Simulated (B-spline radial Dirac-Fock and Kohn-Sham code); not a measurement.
## Two-hole binding energies of Ac¹³⁺

System: actinium as Ac¹³⁺ in the configuration [Xe] 4f14 5d8.

Level of theory: Dirac-Fock energy differences between relaxed states, corrected for Breit and QED terms; a radial B-spline solver. U is the two-hole binding energy less the two single-hole energies, the effective repulsion of the holes after relaxation. Each two-hole energy is an average over J within one jj subconfiguration.

```
          holes  E(a) (eV)  E(b) (eV)  E(ab) (eV)  U (eV)
   1s⁻¹ 2p1/2⁻¹   106979.0    19307.4           ?       ?
   1s⁻¹ 2p3/2⁻¹   106979.0    16095.3    123515.5   441.1
   1s⁻¹ 3p3/2⁻¹   106979.0     4144.7    111275.4   151.7
           2s⁻²    20077.2    20077.2     40467.7   313.3
   2s⁻¹ 2p1/2⁻¹    20077.2    19307.4     39687.7   303.1
2p1/2⁻¹ 2p3/2⁻¹    19307.4    16095.3     35734.2   331.5
        2p3/2⁻²    16095.3    16095.3     32500.4   309.8
   2p1/2⁻¹ 3s⁻¹    19307.4     5231.5     24675.2   136.3
   2s⁻¹ 3p3/2⁻¹    20077.2     4144.7     24348.6   126.7
2p3/2⁻¹ 3p1/2⁻¹    16095.3     4885.1     21124.1   143.6
        3p1/2⁻²     4885.1     4885.1      9881.1   110.8
3p1/2⁻¹ 3p3/2⁻¹     4885.1     4144.7      9125.3    95.5
4f5/2⁻¹ 4f7/2⁻¹      535.3      526.7      1110.1    48.2
        5p1/2⁻²      425.6      425.6       881.1    30.0
```

Question: Give the missing two-hole energy and U.

Answer: E(ab) = 126880.4 eV and U = 593.9 eV.

Values without a named source are computed, but for edge energies of neutral atoms, which are taken from tables.
